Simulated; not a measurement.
A set of 12 reactions (redistribution), with CCSD(T)/CBS values in kJ/mol:

```json
{"reaction": "`BN[SiH](C)Cl` + `C[SiH2]C(O)F` → `C[SiH2][SiH](C)Cl` + `BNC(O)F`", "ΔE": "63.0"}
{"reaction": "`[SiH3]B(Cl)Cl` + `[AlH2][SiH2]P` → `[SiH3]BCl` + `P[SiH2][AlH][Cl]`", "ΔE": "-84.6"}
{"reaction": "`C[SiH](S)CF` + `[F][GeH2][I]` → `C[SiH](I)CF` + `[F][GeH2][SH]`", "ΔE": "-3.5"}
{"reaction": "`C[SiH]1[AlH][Se]1` + `C[SiH2]C(N)F` → `C[Si]1(N)[AlH][Se]1` + `C[SiH2]CF`", "ΔE": "-91.3"}
{"reaction": "`[NH2][AlH][C](=O)O[SiH3]` + `[AlH2][N]([SiH3])[SiH3]` → `[NH2][AlH][N]([SiH3])[SiH3]` + `O=[C]([AlH2])O[SiH3]`", "ΔE": "12.2"}
{"reaction": "`C[SiH2][SiH2]Br` + `C#[C][Ti]([F])([F])[F]` → `C#C[SiH2][SiH2]C` + `[F][Ti]([F])([F])[Br]`", "ΔE": "-61.8"}
{"reaction": "`CO[SiH](Cl)O[SiH3]` + `CBCF` → `CO[SiH2]O[SiH3]` + `CB(Cl)CF`", "ΔE": "12.4"}
{"reaction": "`[NH2][Sn][Cl]` + `C[N](C)[Zr]([F])([F])[F]` → `C[N](C)[Sn][Cl]` + `[NH2][Zr]([F])([F])[F]`", "ΔE": "-2.3"}
{"reaction": "`F[SiH2]OC[SiH3]` + `OC(=S)N[SiH3]` → `F[SiH2]N[SiH3]` + `OC(=S)OC[SiH3]`", "ΔE": "70.0"}
{"reaction": "`C[S][Al]([CH3])[F]` + `[Cl][GeH2][Cl]` → `C[S][Al]([CH3])[Cl]` + `[F][GeH2][Cl]`", "ΔE": "27.8"}
{"reaction": "`BC1[SiH2][Se]1` + `F[SiH2]O[SiH2]F` → `B[SiH2]O[SiH2]F` + `FC1[SiH2][Se]1`", "ΔE": "328.8"}
{"reaction": "`[OH][Al]([Cl])[O][SiH3]` + `[NH2][Ga]([Cl])[O][SiH3]` → `[OH][Al]([O][SiH3])[O][SiH3]` + `[NH2][Ga]([Cl])[Cl]`", "ΔE": "-39.0"}
```

Gas-phase electronic energies from the program, PBE0-D4/def2-TZVP geometries. CCSD(T)/CBS adds triple-zeta CCSD(T) − MP2 to the extrapolated MP2 energy (def2 sets, frozen cores). This one scheme is used for every species. DFT in def2-TZVPP. B3LYP here is the variant with VWN-RPA as its local correlation; programs differ in this. def2 core potentials past Kr. For Br, Ga, Ge, I, Se, Sn, Ti, Zr outer-core shells are correlated without core-valence functions, which leaves a few kJ/mol of doubt a bond. Scalar relativity is left out up to krypton. Each species was taken in one conformer, which may not be the lowest.

Give the mean, mean absolute and largest difference (level minus CCSD(T)/CBS, kJ/mol) for: r2SCAN-D4, B3LYP-D4, ωB97X-V, ωB97M-V, B2PLYP, PBE, PBE0, B3LYP, SCS-MP2/def2-TZVPP, CCSD/def2-TZVPP, SCS-MP2/def2-QZVPP, HF/CBS(def2), MP2/CBS(def2), CCSD/CBS(def2). (Best estimate.)

The calculation gave: 
```json
{"level": "r2SCAN-D4", "mean": "-2.1", "mean absolute": "4.5", "largest": "-13.2"}
{"level": "B3LYP-D4", "mean": "-1.3", "mean absolute": "3.7", "largest": "-16.0"}
{"level": "ωB97X-V", "mean": "-1.1", "mean absolute": "4.4", "largest": "-18.1"}
{"level": "ωB97M-V", "mean": "0.4", "mean absolute": "2.5", "largest": "-6.6"}
{"level": "B2PLYP", "mean": "-0.8", "mean absolute": "2.6", "largest": "-8.6"}
{"level": "PBE", "mean": "-3.7", "mean absolute": "8.8", "largest": "-34.1"}
{"level": "PBE0", "mean": "-2.6", "mean absolute": "6.2", "largest": "-21.2"}
{"level": "B3LYP", "mean": "-1.8", "mean absolute": "4.5", "largest": "-18.0"}
{"level": "SCS-MP2/def2-TZVPP", "mean": "1.0", "mean absolute": "2.3", "largest": "8.6"}
{"level": "CCSD/def2-TZVPP", "mean": "0.1", "mean absolute": "1.8", "largest": "4.9"}
{"level": "SCS-MP2/def2-QZVPP", "mean": "1.3", "mean absolute": "2.4", "largest": "11.5"}
{"level": "HF/CBS(def2)", "mean": "0.1", "mean absolute": "5.5", "largest": "-12.0"}
{"level": "MP2/CBS(def2)", "mean": "1.8", "mean absolute": "4.0", "largest": "21.6"}
{"level": "CCSD/CBS(def2)", "mean": "0.5", "mean absolute": "1.6", "largest": "4.3"}
```

The largest T1 diagnostic in the set is 0.023, for `C#[C][Ti]([F])([F])[F]` (customary mark 0.02).

CCSD(T)/CBS is a level of theory with its own doubt, and the functionals carry their triple-zeta basis error, so these figures describe this set and don't rank the functionals.

Wall times of runs on species here (5 to 14 atoms): PBE0-D4/def2-TZVPP single point (48 runs), 1.2 to 19 s each on 2 to 8 threads, plus one NVIDIA H100 GPU for 4 of the runs; r2SCAN-D4/def2-TZVPP single point (48 runs), 1.9 to 28 s each on 2 to 8 threads, plus one NVIDIA H100 GPU for 4 of the runs; wB97X-V/def2-TZVPP single point (48 runs), 2.1 to 37 s each on 2 to 8 threads, plus one NVIDIA H100 GPU for 4 of the runs; CCSD(T)/def2-QZVPP single point (3 runs), 5.5 to 15 s each on one NVIDIA H100 GPU, with 2 threads; PBE0-D4/def2-TZVP relaxation (48 runs), 10 s to 3.3 min each on 2 to 8 threads, plus one NVIDIA H100 GPU for 7 of the runs; PBE0-D4/def2-TZVP vibrational analysis (31 runs), 28 s to 9.2 min each on 2 to 8 threads, plus one NVIDIA H100 GPU for 3 of the runs. They ran on various AMD EPYC, Arm Neoverse and Intel Xeon processors (where recorded). Some hosts and some GPUs were shared, and the program was a development build.
